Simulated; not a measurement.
# Molecular dynamics of AlF2HO

Input:

```yaml
crystal:
  periodic: [false, false, false]
  atoms:
    - { symbol: Al, position_ang: [-0.005913, -0.029648, 0.025633] }
    - { symbol: O, position_ang: [0.050132, -0.116434, 1.728965] }
    - { symbol: H, position_ang: [-0.929431, -0.160043, 2.025082] }
    - { symbol: F, position_ang: [1.402581, 0.053349, -0.791625] }
    - { symbol: F, position_ang: [-1.426869, -0.028624, -0.780955] }
basis:
  gaussian: { orbitals: STO-3G }
hamiltonian:
  xc: b3lyp
  dispersion: d4
md:
  timestep: 3.0
  n_steps: 40
  ensemble: nvt_nose_hoover
  temperature: 400.0
  initial_velocities: maxwell_boltzmann
  seed: 737507
  nose_hoover: { tau: 20.0, chain_length: 3 }
```

Command:

```bash
$ dft run input.yaml --threads 1 --pin off --max-ram 2048MiB --backend cpu --events-out ev --progress --plain --runs-dir out
```

It starts from a relaxed structure.

Output, in part (step lines, the closing report, with atoms numbered from 0):

```
md step     0: t =     0.00 fs  T =   400.0 K  F+E_penalty+E_count = -13909.14125383 eV  E_kin = 0.155112 eV  conserved = -13908.98614183 eV  (22 SCF iters)
[... lines left out ...]
Total energy: -13900.30269369 eV, -510.8267020294 hartree
Atom 0 at     0.142186    -0.054529     0.020351 Å, force    -0.167438     0.073069     0.141672 eV/Å
Atom 1 at    -0.005028    -0.168436     1.731617 Å, force     0.382153    -0.000156    -0.124709 eV/Å
Atom 2 at    -5.406863     0.707720     1.965606 Å, force     0.049923    -0.008054    -0.004971 eV/Å
Atom 3 at     1.433212     0.088088    -0.990085 Å, force    -0.219018    -0.064432     0.332002 eV/Å
Atom 4 at    -1.383818    -0.030277    -0.574071 Å, force    -0.045619    -0.000427    -0.343994 eV/Å
Dipole moment:     0.285059    -0.032370    -0.154377 e Å
```

The steps, from the saved trajectory:

```csv
time (fs),T (K),potential energy less start (eV),conserved less start (meV/atom)
0.0,400,0.000,0.00
3.0,331,0.077,9.99
6.0,126,0.355,49.61
9.0,226,0.410,67.84
12.0,366,1.289,252.97
15.0,2148,0.311,192.55
18.0,42267,9.548,11614.11
21.0,45667,8.759,33020.03
24.0,3980,8.810,33019.72
27.0,791,8.824,33019.68
30.0,229,8.830,33019.66
33.0,82,8.833,33019.65
36.0,34,8.834,33019.64
39.0,16,8.834,33019.64
42.0,10,8.833,33019.64
45.0,8,8.832,33019.64
48.0,9,8.831,33019.64
51.0,10,8.829,33019.64
54.0,11,8.827,33019.64
57.0,13,8.824,33019.63
60.0,16,8.822,33019.63
63.0,19,8.819,33019.63
66.0,22,8.817,33019.63
69.0,25,8.814,33019.63
72.0,30,8.811,33019.63
75.0,35,8.809,33019.63
78.0,41,8.806,33019.62
81.0,49,8.803,33019.62
84.0,59,8.801,33019.62
87.0,72,8.799,33019.62
90.0,88,8.797,33019.62
93.0,110,8.795,33019.62
96.0,138,8.794,33019.62
99.0,176,8.794,33019.62
102.0,226,8.795,33019.62
105.0,292,8.797,33019.63
108.0,377,8.800,33019.63
111.0,484,8.806,33019.64
114.0,610,8.814,33019.65
117.0,748,8.825,33019.66
120.0,881,8.839,33019.69
```

All steps were run. The conserved energy changed by up to 33000 meV per atom, so the integration failed: the time step of 3 fs is too long for the fastest motions that this run met, and the later frames carry no physical meaning.

Parted: O2–H3 1.02 → 5.48 Å. It ends as AlF2O + H. Pairs count as bonded within 1.25 times the sum of covalent radii (0.12 Å more for H–H).

Last frame:

```xyz
5
Properties=species:S:1:pos:R:3
Al 0.142 -0.054 0.020
O -0.005 -0.168 1.732
H -5.407 0.708 1.966
F 1.433 0.088 -0.990
F -1.384 -0.030 -0.574
```

Run time: 41 s on 1 thread of Arm Neoverse V2 (shared host), peak memory 0.081 GiB.
